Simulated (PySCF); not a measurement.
**Relativistic terms along the 10-electron series**

Hartree-Fock calculated with PySCF 2.14 for the closed shells 1s1/2, 2s1/2, 2p1/2, 2p3/2, each ion in its own even-tempered s, p basis with a Gaussian nucleus. DC is four-component Dirac-Coulomb; Gaunt and Breit enter at first order (for levels, after relaxing the spinors in their mean field); X2C-1e keeps the bare 1/r₁₂; QED is absent.

```csv
ion,E(DC) (hartree),DC − non-relativistic (hartree),X2C-1e − DC (hartree),Gaunt (hartree),Breit (hartree)
Ca¹⁰⁺,-643.243,-2.872,0.06900,0.1985,0.1832
Zn²⁰⁺,-1568.538,-16.03,0.2506,0.7612,0.6974
Mo³²⁺,-3241.451,-66.33,0.7206,2.266,2.070
Te⁴²⁺,-5131.341,-164.1,1.410,4.512,4.117
Sm⁵²⁺,-7508.102,-348.7,2.469,7.970,7.274
Hf⁶²⁺,-10420.698,-669.3,4.026,12.99,11.87
Pb⁷²⁺,-13939.284,-1196,6.276,20.02,18.31
Bk⁸⁷⁺,-20593.164,-2612,11.71,35.67,32.75
Bh⁹⁷⁺,-26210.583,-4239,17.71,50.96,46.94
```

Q: With what power of Z does each term grow between Z = 30 and Z = 107?

A: DC − non-relativistic: 4.39; X2C-1e − DC: 3.35; Gaunt: 3.31; Breit: 3.31. One-electron relativistic terms scale as Z⁴α² at low Z and faster as Zα grows; two-electron ones (picture change, Gaunt, Breit) as Z³α².

Run times: 9 timed runs behind this took 40 s to 1.7 min of wall time each (median 55 s), on one thread of various Arm Neoverse and Intel Xeon processors. The hosts were shared with other jobs, which can slow a run.
